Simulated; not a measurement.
Reactions of `BCCO`.

Isolated molecules relaxed with PBE0-D4/def2-TZVP; ΔE leaves out vibrations. CBS: MP2 limit from def2 TZ/QZ plus the TZ coupled-cluster correction, frozen cores. This one scheme is used for every species. Double bonds are as drawn, so ΔE can hold a change between cis and trans. DFT in def2-TZVPP. Triplets are unrestricted, without spin–orbit coupling. For Ga, Ge outer-core shells are correlated without core-valence functions, which leaves a few kJ/mol of doubt a bond. Scalar relativity is left out up to krypton. One conformer a species, not always the lowest. Close contacts that the SMILES don't draw, and that count in the energies: O···B 1.68 Å in `BCO`.

```
                                                        reaction  ωB97M-V (kJ/mol)  CCSD(T)/CBS(def2) (kJ/mol)
                      `BCCO` + `[SiH3]CS` → `BCSC[SiH3]` + CH₃OH                14                          12
                                                 `BCCO` → `BCOC`                47                          51
             `BCCO` + `N=C(O)[SiH3]` → `B/N=C(/O)[SiH3]` + `CCO`              -109                        -108
         `BCCO` + `N#[C][GaH][OH]` → `[BH2][GaH][OH]` + `N#CCCO`                76                          74
             `BCCO` + `C=C(F)O[SiH2]C` → `OCCBF` + `C=CO[SiH2]C`              -199                        -208
                       `BCCO` + `N=C(F)S` → `B/N=C(/F)S` + `CCO`              -114                        -111
                                               `BCCO` → `CB(C)O`              -289                        -288
                              `BCCO` → `[CH2]` (triplet) + `BCO`               445                         446
                                                 `BCCO` → `CBCO`               -44                         -40
`BCCO` + `[CH3][GeH]([NH2])[F]` → `B[NH][GeH]([CH3])[F]` + `CCO`              -140                        -141
```

Largest T1 diagnostic: 0.015, for `B/N=C(/O)[SiH3]`.

Wall times of runs on species here (3 to 14 atoms): PBE0-D4/def2-TZVPP single point (22 runs), 0.5 to 23 s each on 2 to 4 threads, plus one NVIDIA H100 GPU for 2 of the runs; PBE0-D4/def2-TZVP vibrational analysis (18 runs), 1.9 s to 4.8 min each on 2 to 4 threads. They ran on various AMD EPYC, Arm Neoverse and Intel Xeon processors (where recorded). Some hosts and some GPUs were shared, so the times are rough. The program was a development build.
